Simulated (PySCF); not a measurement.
Ga(F)(Cl)2(OH2) (Cl₂FGaH₂O), SMILES O.[F][Ga]([Cl])[Cl] (of its parts, which are bonded in the computed structure), neutral, multiplicity 1. Atoms are numbered in the order given.

```xyz
7

Ga     0.1926    -0.0373    -0.0665
F      1.6729    -0.9946    -0.2182
Cl    -0.1661     0.8505     1.8738
Cl    -0.5994     0.8511    -1.8489
O     -0.8389    -1.8152     0.2727
H     -1.1768    -1.8168     1.1847
H     -0.1270    -2.4798     0.2370
```
Charge 0, spin multiplicity 1.

Coordinates come from a B3LYP-D3(BJ)/def2-SVP optimisation. The structure was generated by enumeration; whether it is a known compound was not checked.

These are PBE/pcSseg-1 (PySCF) values and carry that method's errors.

GIAO shieldings, no solvent; atoms listed in one row are averaged. δ = σ(ref) − σ: ¹⁹F against CFCl3 (σ = 133.6 ppm); ³⁵Cl against HCl (σ = 936.5 ppm); ¹⁷O against H2O (σ = 334.3 ppm); ¹H against TMS (σ = 31.49 ppm), references at their B3LYP-D3(BJ)/def2-TZVP geometries, non-relativistic (without spin–orbit terms, shifts of atoms bonded to Cl or Br come out too high).

Problem. Estimate the chemical shifts. (The exact figures need the calculation; the answer reports its results.)

Solution. 
```tsv
nucleus	atoms	count	δ (ppm)
¹⁹F	F2	1	-164.2
³⁵Cl	Cl3	1	35.7
³⁵Cl	Cl4	1	30.5
¹⁷O	O5	1	69.5
¹H	H7	1	3.53
¹H	H6	1	3.10
```
